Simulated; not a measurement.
Cost and result up the ladder for mer-MoBr3(NCMe)3 (C₆H₉Br₃MoN₃) (22 atoms). The state is a quartet with charge 0. Geometry: PBE-D4/def2-SVP.

```xyz
22

Br    0.455    2.566    0.372
Br   -1.360   -2.194    0.645
Br   -2.156    0.947    2.465
C     1.498   -0.672   -1.715
C     2.422   -1.066   -2.759
C     1.571   -0.435    2.994
C     2.443   -0.695    4.121
C    -2.910    1.020   -1.471
C    -4.020    1.407   -2.318
Mo   -0.568    0.237    0.642
N     0.752   -0.349   -0.869
N     0.840   -0.213    2.108
N    -2.033    0.719   -0.756
H     3.063   -0.210   -3.057
H     1.867   -1.420   -3.652
H     3.074   -1.891   -2.407
H     1.930   -0.412    5.062
H     3.376   -0.101    4.036
H     2.705   -1.771    4.171
H    -4.842    1.810   -1.692
H    -4.402    0.533   -2.883
H    -3.706    2.191   -3.036
```

The program on 2 threads of AMD EPYC 7R13 on a shared host and a share (18 GiB) of an NVIDIA H100 80GB HBM3. Times are rough, and most runs start from the orbitals of an earlier one. PBE0-D4/def2-TZVP serves as the yardstick here, not as an exact answer. Differences are given only for rows in sets of like size (and for xTB, whose basis is part of the method), since another set adds its own error. Binding counts from free atoms at the same level (Br doublet, C triplet, Mo septet, N quartet, H doublet; other spins of the atoms weren't run), without zero-point energy or a counterpoise term.

In the def2 sets Mo takes a core potential; there is no spin–orbit coupling. Single mean-field runs in def2-TZVP are fitted with def2-universal-jkfit. No other spin state of charge 0 was run.

Run but left out: MP2/def2-TZVP (⟨S²⟩ 4.01, where a pure state has 3.75).

```json
{"level": "PBE-D4/def2-SVP", "functions": "298", "wall time": "3.2 s", "binding energy per atom (eV)": "4.46", "difference from PBE0-D4/def2-TZVP (eV)": "–"}
{"level": "PBE0-D4/def2-SVP", "functions": "298", "wall time": "3.5 s", "binding energy per atom (eV)": "4.31", "difference from PBE0-D4/def2-TZVP (eV)": "–"}
{"level": "PBE-D4/def2-TZVP (with forces)", "functions": "517", "wall time": "4.1 s", "binding energy per atom (eV)": "4.41", "difference from PBE0-D4/def2-TZVP (eV)": "0.15"}
{"level": "PBE0-D4/def2-TZVP", "functions": "517", "wall time": "4.1 s", "binding energy per atom (eV)": "4.26", "difference from PBE0-D4/def2-TZVP (eV)": "0.00"}
{"level": "r2SCAN-D4/def2-TZVP", "functions": "517", "wall time": "4.8 s", "binding energy per atom (eV)": "4.24", "difference from PBE0-D4/def2-TZVP (eV)": "-0.02"}
{"level": "r2SCANh-D4/def2-TZVP", "functions": "517", "wall time": "4.8 s", "binding energy per atom (eV)": "4.20", "difference from PBE0-D4/def2-TZVP (eV)": "-0.07"}
```
